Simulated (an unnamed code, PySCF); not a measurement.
Gas-phase reaction R1 + R2 → P1, each structure at its B3LYP-D3(BJ)/def2-SVP stationary point, reached from a drawn start (curvature not checked).
R1, H6O7Si2 (SMILES O[Si](O)(O)O[Si](O)(O)O) (charge 0, multiplicity 1):
```xyz
15

O      2.8885     0.4896     0.4175
Si     1.4467    -0.3075     0.5068
O      1.4162    -1.4414    -0.6890
O      1.2804    -0.8890     2.0383
O      0.1531     0.7133     0.2865
Si    -1.3675     0.5185    -0.2959
O     -1.7960     1.8802    -1.1215
O     -1.2792    -0.8580    -1.2345
O     -2.5418     0.2191     0.8145
H      3.2894     0.5015    -0.4594
H      0.5248    -1.5716    -1.0605
H      2.0631    -1.3074     2.4145
H     -1.0686     2.3859    -1.5024
H     -2.1131    -1.3127    -1.4045
H     -2.8962     0.9796     1.2895
```
P1, FH11O9Si2 (SMILES F.O.O.O[Si](O)(O)O[Si](O)(O)O) (charge 0, multiplicity 1, Z-matrix in Å and degrees):
```
Si
O 1 1.6387
H 2 1.0048 1 115.74
O 3 1.6050 2 171.71 1 -23.10
H 4 0.9666 3 113.57 2 -83.11
H 4 0.9888 5 103.58 3 -124.64
F 6 1.6441 4 167.75 5 33.28
H 7 0.9927 6 113.97 4 81.91
O 8 1.4606 7 174.00 6 4.19
H 9 0.9759 8 106.11 7 -60.15
H 9 0.9812 10 100.53 8 -107.61
O 1 1.6520 2 104.95 3 -175.38
Si 12 1.6598 1 120.37 2 55.30
O 13 1.6390 12 114.08 1 173.32
H 14 0.9645 13 116.12 12 89.67
O 13 1.6447 14 109.70 15 -33.15
H 16 0.9755 13 111.47 14 156.96
O 1 1.6618 2 113.68 3 60.99
H 18 0.9647 1 116.41 2 50.08
O 1 1.6629 2 114.15 3 -56.37
H 20 0.9757 1 110.74 2 -85.19
O 13 1.6697 14 108.70 15 -157.95
H 22 0.9647 13 117.29 14 58.26
```
R2, FH5O2 (SMILES F.O.O) (charge 0, multiplicity 1):
```xyz
8

F      0.340    -1.434    -0.910
H     -0.471    -0.964    -0.662
O      1.150     0.671     0.573
H      1.214    -0.106    -0.021
H      1.460     0.339     1.427
O     -1.398     0.146    -0.048
H     -1.685     0.772    -0.728
H     -0.609     0.575     0.368
```

P less R. No zero-point or thermal terms. One arrangement of each flexible species, with no search for the lowest. No counterpoise correction: basis-set superposition error makes the binding too strong, most of all for CCSD(T) in its double-zeta basis, so differences between the levels hold basis error as well as the method's.

Frozen-core correlation throughout.

The values were computed with the unnamed code with Gaussian orbitals; PySCF for the D3/D4 terms. No computed number here is a measurement.

Total energies in hartree:

```
structure  PBE/def2-TZVPP  B3LYP-D3(BJ)/def2-TZVPP  CCSD(T)/cc-pV(D+d)Z
---------  --------------  -----------------------  -------------------
R1           -1109.025853             -1109.946679         -1107.419913
P1           -1362.240123             -1363.435187         -1360.205541
R2            -253.189021              -253.460270          -252.751135
```

Q: Work out the reaction energy at each level in eV (1 hartree = 27.21139 eV), and say how far PBE/def2-TZVPP lies from CCSD(T)/cc-pV(D+d)Z.

A: 
- PBE/def2-TZVPP: (-1362.240123) − (-1109.025853) − (-253.189021) = -0.025249 hartree = -0.687 eV
- B3LYP-D3(BJ)/def2-TZVPP: (-1363.435187) − (-1109.946679) − (-253.460270) = -0.028238 hartree = -0.768 eV
- CCSD(T)/cc-pV(D+d)Z: (-1360.205541) − (-1107.419913) − (-252.751135) = -0.034493 hartree = -0.939 eV
PBE/def2-TZVPP less CCSD(T)/cc-pV(D+d)Z: 0.252 eV. CCSD(T)/cc-pV(D+d)Z is the level counted from, the highest shown, and no exact or measured value.
